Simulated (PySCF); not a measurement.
**C₆ coefficients of unlike pairs at UHF**

Calculated with PySCF 2.14 from the dipole response of each species, C₆(A,B) = (3/π) ∫ α_A(iu) α_B(iu) du, in atomic units, from isotropic polarisabilities. For ions this is the dispersion term alone; charge-induced terms of lower order in 1/R come first.

| species | configuration | basis | relativity | α (bohr³) | C₆ (like pair) |
| --- | --- | --- | --- | --- | --- |
| P²⁺ | [Ne] 3s2 3p1 (2P) | aug-cc-pV(Q+d)Z with one added diffuse shell each of s, p, d, f, g type (8s7p6d4f3g) | none | 9.586 | 35.19 |
| Rh³⁺ | [Kr] 4d6 (5D) | aug-cc-pVTZ-PP with one added diffuse shell each of s, p, d, f, g type with ECP28MDF (7s7p6d4f3g) | core potential | 4.403 | 19.83 |
| Tc²⁺ | [Kr] 4d5 (6S) | x2c-TZVPPall with one added diffuse shell each of s, p, d, f type (9s7p7d3f1g) | spin-free X2C | 8.040 | 42.64 |
| Ra | [Rn] 7s2 (1S) | aug-cc-pVTZ-X2C (10s9p7d4f) | spin-free X2C | 299.4 | 6445 |

Task: Estimate C₆ for Tc²⁺ with P²⁺.

Result: The integral gives 36.92. The combination rule 2 C_A C_B / (C_A α_B/α_A + C_B α_A/α_B) gives 37.34 and the geometric mean 38.73.

No spin-orbit coupling is included.

The other pairs:

| pair | C₆ |
| --- | --- |
| Rh³⁺, P²⁺ | 23.56 |
| Ra, P²⁺ | 370.3 |
| Tc²⁺, Rh³⁺ | 28.68 |
| Ra, Tc²⁺ | 342.3 |
| Ra, Rh³⁺ | 201.8 |
